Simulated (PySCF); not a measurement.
How the electrostatic solvation energy scales with the dielectric constant

System: C₂H₇BeNSe (SMILES C[N](C)[Be][SeH]), singlet, at a GFN2-xTB geometry (such geometries of metal compounds can be far from the true shape). Level: PBE/6-31G run with PySCF. Sums are taken with unrounded values, so a last digit can differ.

IEF-PCM at a fixed geometry gives E(solvent) - E(gas) = -4.82 kcal/mol in water (ε = 78.3553). Other solvents: dimethylsulfoxide (ε = 46.826), acetonitrile (ε = 35.688), tetrahydrofuran (ε = 7.4257), n-hexane (ε = 1.8819).

Q: Estimate the other solvents by scaling with f(ε) = (ε - 1)/(2ε + 1) (Onsager, for a dipole).

A: f = 0.4905 for water; each estimate is -4.82 × f(ε)/0.4905.
| solvent | f(ε) | estimate (kcal/mol) | IEF-PCM run (kcal/mol) |
|---|---|---|---|
| dimethylsulfoxide | 0.4842 | -4.75 | -4.74 |
| acetonitrile | 0.4793 | -4.71 | -4.68 |
| tetrahydrofuran | 0.4054 | -3.98 | -3.85 |
| n-hexane | 0.1851 | -1.82 | -1.63 |
The scaling leaves out higher multipoles, the cavity's shape and the solute's polarisation. Cavity and dispersion terms are in neither column.
